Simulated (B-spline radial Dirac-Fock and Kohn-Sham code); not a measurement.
**X-ray lines that fill the 2s vacancy in Db⁶⁺**

System: dubnium as Db⁶⁺, [Rn] 5f13 (tabulated as the ground configuration, which this calculation does not bear out).

The run's input, task.json:

```json
{"items": [{
  "Z": 105,
  "q": 6,
  "cfg": [[1, 0, 2], [2, 0, 2], [2, 1, 6], [3, 0, 2], [3, 1, 6], [3, 2, 10], [4, 0, 2], [4, 1, 6], [4, 2, 10], [4, 3, 14], [5, 0, 2], [5, 1, 6], [5, 2, 10], [5, 3, 13], [6, 0, 2], [6, 1, 6]],
  "A": 268,
  "rrms": 5.9599,
  "do": ["binding", "quiet", "decay"],
  "holes": ["K", "L1", "L2", "L3", "M1", "M2", "M3", "M4", "M5", "N1", "N2", "N3", "N4", "N5", "N6", "N7"]
}]}
```

Launch: `python xray_run.py task.json out`

Method: independent-particle rates on relativistic LDA orbitals of the hole state (multipoles up to L = 3, Coulomb Auger matrix elements, transition energies from Dirac-Fock). Computed with a radial atomic solver.

```csv
line,multipole,energy (eV),width (meV),share (%)
L1-L3,E1,8494.2,584,11.8
L1-M2,E1,23897.5,1840,37.1
L1-M3,E1,25691.1,1020,20.6
L1-M4,E2,26404.5,112,2.26
L1-M5,E2,26731.3,165,3.33
L1-N2,E1,29750.7,514,10.3
L1-N3,E1,30252.1,361,7.27
L1-N4,E2,30595.4,21.3,0.429
L1-N5,E2,30681.6,34.4,0.693
L1-N6,E3,–,0.580,0.0117
L1-N7,E3,–,0.693,0.0140
L1-O2,E1,31408.3,142,2.87
L1-O3,E1,31541.7,103,2.08
L1-O4,E2,31682.8,4.63,0.0933
L1-O5,E2,31702.6,7.59,0.153
L1-P2,E1,31837.8,28.8,0.580
L1-P3,E1,31864.6,19.9,0.401
```

The listed lines hold 100.0 % of the radiative rate. A dash stands for an energy that rests on an unreliable hole state. The radiative width is 4.96 eV in the length form and 5.01 eV in the velocity form; the two differ because the transition energies are not eigenvalue differences of the potential that gave the orbitals.
